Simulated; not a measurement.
`C[S][Zn][CH](C)C` → 4 C• + 10 H• + S• + Zn (atom)  (atomization)

Calculated with an electronic-structure code (gas phase, PBE0-D4/def2-TZVP geometries, no zero-point term in ΔE). CCSD(T)/CBS adds triple-zeta CCSD(T) − MP2 to the extrapolated MP2 energy (def2 sets, frozen cores). This one scheme is used for every species, atoms too. Open shells (•) are unrestricted, without spin–orbit coupling. Spin–orbit coupling would lower the free atoms: a little for C, S. Scalar relativity is left out up to krypton. One conformer a species, not always the lowest.

```csv
species,MP2/def2-SVP energy (Eh)
`C[S][Zn][CH](C)C`,-2333.17337
C•,-37.69532
H•,-0.49928
S•,-397.44843
Zn (atom),-1777.84874
```

Problem. Work out ΔE.

Solution. ΔE = 10 × (-0.49928) + 4 × (-37.69532) + (-397.44843) + (-1777.84874) − (-2333.17337) = 2.10212 Eh = +1319.1 kcal/mol. CCSD(T)/CBS gives +1371.3 kcal/mol.

Largest T1 diagnostic among the species: 0.017.

The D4 term adds +12.3 kcal/mol with B3LYP and +6.5 kcal/mol with PBE0; it sums over pairs of atoms, weighted by their polarisabilities, and B3LYP, whose exchange is more repulsive, gets the larger term. In def2-TZVPP, CCSD(T) changes the Hartree–Fock value by +315.6 kcal/mol (the triples alone add +17.9 kcal/mol) and MP2 by +331.5 kcal/mol; breaking electron pairs costs correlation energy, which Hartree–Fock lacks. Leaving LDA and LC-ωPBE aside and taking each functional with its dispersion term where it has one, the values, not all of them listed here, spread over 56.0 kcal/mol, from BHLYP-D4 to PBE-D4. LDA lies +170.9 kcal/mol from PBE without D4, its usual overbinding.

B3LYP here is the variant with VWN-RPA as its local correlation; programs differ in this.

For atomizations the MP2-based limit and the directly extrapolated one differ by several kJ/mol either way, and by 10 to 25 for some Ge, Se and Sn compounds, so smaller differences from it don't rank the levels.

Wall-clock times of runs on species here (16 atoms): BHLYP-D4/def2-TZVPP single point, 2.3 s; PBE0-D4/def2-TZVPP single point, 2.3 s; LC-wPBE/def2-TZVPP single point, 2.8 s; PBE-D4/def2-TZVPP single point, 3 s; PBE0-D4/def2-TZVP relaxation, 24 s; PBE0-D4/def2-TZVP vibrational analysis, 2.2 min. They ran on one NVIDIA H100 GPU, with 2 threads (processor not recorded). Some GPUs were shared, and the program was a development build.
